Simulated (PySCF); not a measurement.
C2H9BS, charge +1, doublet, at a GFN2-xTB geometry (a state made from the parent by changing its charge; the spin is typed, not shown lowest); B3LYP/6-31G* run with PySCF.

Starting point, a job that works:

PySCF was given this input:
```python
from pyscf import gto, scf, dft

mol = gto.Mole()
mol.atom = '''
    B     1.53569750    0.50339608    0.90170953
    H     2.26947808   -0.31264101    0.46345974
    H     1.51094577    1.65675489    0.64509008
    H     1.78075704    0.49130582    2.06693631
    C    -0.03545359   -1.43389707   -0.83959053
    S    -0.19296500   -0.11555288    0.39172388
    C    -1.04395379    1.16018410   -0.57121011
    H     0.50158706   -1.07170031   -1.71234854
    H    -1.02889360   -1.76764552   -1.12752643
    H     0.50488526   -2.26047565   -0.38660315
    H    -0.46821260    1.40913193   -1.45880108
    H    -1.16034198    2.03968365    0.05592959
    H    -2.02480825    0.78972950   -0.85746241
'''
mol.basis = '6-31g*'
mol.charge = 1
mol.spin = 1
mol.verbose = 4
mol.build()

mf = dft.UKS(mol)
mf.xc = 'b3lyp'
mf.kernel()
```

It converges to -504.31462 Eh.

Edit:
```diff
 mf.xc = 'b3lyp'
-mf.kernel()
+mf.kernel
+print('E =', mf.e_tot)
```

Question: What does the program do after this edit?

Answer: mf.kernel was named but not called. No SCF is run; the script ends without an error and prints an energy of 0.

Edit:
```diff
-    S    -0.19296500   -0.11555288    0.39172388
+S    -0,19296500   -0.11555288    0.39172388
```

Question: Predict the outcome of the edited job.

Answer: A coordinate of atom 6 has a decimal comma. The run doesn't converge: `SCF not converged.`.

Edit:
```diff
 mf = dft.UKS(mol)
-mf.xc = 'b3lyp'
+mf.xc_code = 'b3lyp'
 mf.kernel()
```

Question: What happens when this is run?

Answer: The functional was set on a name that is no attribute, so the default LDA ran. The run ends without an error, but with the wrong result: -501.83173 Eh against -504.31462 Eh for the correct input (2.48 Eh). Signs: functional in use LDA,VWN in place of b3lyp.
